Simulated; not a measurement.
Consider the redistribution: `O[Si](F)(Cl)[TeH]` + `[SiH3]C1=NC1` → `O[Si](F)([SiH3])Cl` + `[TeH]C1=NC1`.

Calculated with an electronic-structure code (gas phase, PBE0-D4/def2-TZVP geometries, no zero-point term in ΔE). CCSD(T)/CBS adds triple-zeta CCSD(T) − MP2 to the extrapolated MP2 energy (def2 sets, frozen cores). Functionals use def2-TZVPP. B3LYP here is the variant with VWN-RPA as its local correlation; programs differ in this. def2 core potentials past Kr. For Te outer-core shells are correlated without core-valence functions, which leaves a few kJ/mol of doubt a bond. Each species was taken in one conformer, which may not be the lowest.

```json
{"level": "CAM-B3LYP-D4", "ΔE (kcal/mol)": "18.6"}
{"level": "ωB97X-V", "ΔE (kcal/mol)": "18.8"}
{"level": "B3LYP", "ΔE (kcal/mol)": "17.3"}
{"level": "HF/CBS(def2)", "ΔE (kcal/mol)": "21.5"}
```

Q: What does CCSD(T)/CBS give? (Estimate.)

A: Computed: +19.7 kcal/mol. The listed levels differ from it by -1.1, -0.9, -2.4, 1.8 kcal/mol.

Largest T1 diagnostic among the species: 0.012.

From PBE to PBE0 (25 % exact exchange), in def2-TZVPP and without D4, ΔE moves by +2.1 kcal/mol. Leaving LDA and LC-ωPBE aside and taking each functional with its dispersion term where it has one, the values, not all of them listed here, spread over 4.7 kcal/mol, from revPBE-D4 to ωB97M-V. LDA lies +0.8 kcal/mol from PBE without D4. In def2-TZVPP, CCSD(T) changes the Hartree–Fock value by −3.0 kcal/mol (the triples alone add −0.6 kcal/mol) and MP2 changes it by −1.3 kcal/mol.

CCSD(T)/CBS has its own doubt, a few kJ/mol and more with outer-core shells, so smaller differences from it don't rank the levels.

Wall-clock times of runs on species here (7 to 9 atoms): revPBE-D4/def2-TZVPP single point (4 runs), 1.1 to 3.3 s each; CAM-B3LYP-D4/def2-TZVPP single point (4 runs), 2 to 7 s each; B97M-V/def2-TZVPP single point (4 runs), 4.2 to 9.5 s each; PBE0-D4/def2-TZVP vibrational analysis (4 runs), 68 s to 3.1 min each. They ran on 2 to 4 threads of various Intel Xeon processors. The hosts were shared with other jobs. The program was a development build.
